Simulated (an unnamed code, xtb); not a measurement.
Final energies of H8O2Si3 (drawn as O[SiH2][SiH2][SiH2]O), multiplicity 1 in kcal/mol relative to the start "torsions set: O1-Si2-Si3-Si4 = 60 deg, Si2-Si3-Si4-O5 = -60 deg, H6-O1-Si2-Si3 = 120 deg", each level at its own relaxed geometry (xtb for GFN2-xTB, else the unnamed code in def2-TZVP; the unnamed code runs restricted). A star marks a level that ends at another structure (bonds, symmetry or shape) than PBE0. An optimiser finds the nearest stationary point, so a lower structure may exist.

The structure taken as zero, at PBE0/def2-TZVP:

```xyz
13

O     -0.6625    -1.3755     1.2029
Si     0.4697    -1.6998     0.0132
Si     0.4190     0.2040    -1.3542
Si    -0.1751     1.9615     0.0960
O     -1.3604     1.4265     1.1039
H     -0.8303    -2.0590     1.8543
H      0.1142    -2.9691    -0.6824
H      1.8097    -1.9001     0.6359
H     -0.5957     0.0041    -2.4266
H      1.7531     0.3881    -1.9915
H     -0.7008     3.1446    -0.6316
H      1.0506     2.3828     0.8360
H     -1.2917     0.4919     1.3440
```
Charge 0, spin multiplicity 1.

Some of these ends are very flat (a mode under 20 cm⁻¹), so their symmetry is not resolved and earns no star.

| start | ends at PBE0 as | GFN2-xTB | PBE | PBE0 |
|---|---|---|---|---|
| force-field geometry of the drawing | same bonds (C1); against the zero: sorted bond angles differing by up to 8°; O–Si–Si–Si torsions 59/179° against 30/42° | 4.3 | 3.4 | 3.5 |
| torsions set: O1-Si2-Si3-Si4 = 60 deg, Si2-Si3-Si4-O5 = -60 deg, H6-O1-Si2-Si3 = 120 deg | same bonds (C1) | 0.0 | 0.0 | 0.0 |
| torsions set: O1-Si2-Si3-Si4 = 60 deg, Si2-Si3-Si4-O5 = 120 deg, H6-O1-Si2-Si3 = 60 deg | same bonds (C1); against the zero: sorted bond angles differing by up to 8°; O–Si–Si–Si torsions 60/178° against 30/42° | 4.0* | 3.5 | 3.6 |

* torsions set: O1-Si2-Si3-Si4 = 60 deg, Si2-Si3-Si4-O5 = 120 deg, H6-O1-Si2-Si3 = 60 deg, GFN2-xTB: same bonds (C1); against PBE0: another conformation, O–Si–Si–Si torsions 50/69° against 60/178°.
